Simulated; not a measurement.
The numbers below are computed, except where a source is named.
Q: Numerical settings for the bohrium ion Bh7+, [Rn] 5f14. Level of theory: Dirac Kohn-Sham, BLYP, spin-unpolarised, spherical densities, point nucleus (a radial shooting solver on a logarithmic mesh with Libxc functionals). The defaults (mesh step 0.008 in ln r, mesh end at 40 bohr or more with all orbitals vanishing there, Anderson mixing 0.5 over 9 steps, residual threshold near 1e-9 with the energy settled to 1e-9 hartree or 1e-11 of itself, here a cap of 69 iterations) give E = -41876.983 hartree and 5f7/2 at -119.62 eV in 15 iterations. Run on one thread of a shared host, so times are rough (Arm Neoverse N1): 0.28 s of CPU time, 0.28 s wall, 15 iterations on 2476 mesh points. One setting is changed at a time: mesh step in ln r 0.02; mesh step in ln r 0.08; mesh step in ln r 0.12; mesh end (bohr) 12; mesh end (bohr) 1; residual threshold 1e-13; residual threshold 0.001; mixing 0.2; linear mixing, mixing 0.2; linear mixing, mixing 0.8; mixing history 2; iteration cap 3. Which runs fail to converge, and which converge to a wrong energy?

A: Not converged within the cap: mesh step in ln r 0.08; mesh step in ln r 0.12; linear mixing, mixing 0.2; linear mixing, mixing 0.8; iteration cap 3. Settled on a wrong energy, with an occupied level pushed above zero by the early mesh end: mesh end (bohr) 1 (+236 hartree). Apart from these: no run marked as converged misses the energy by more than 1 mhartree.
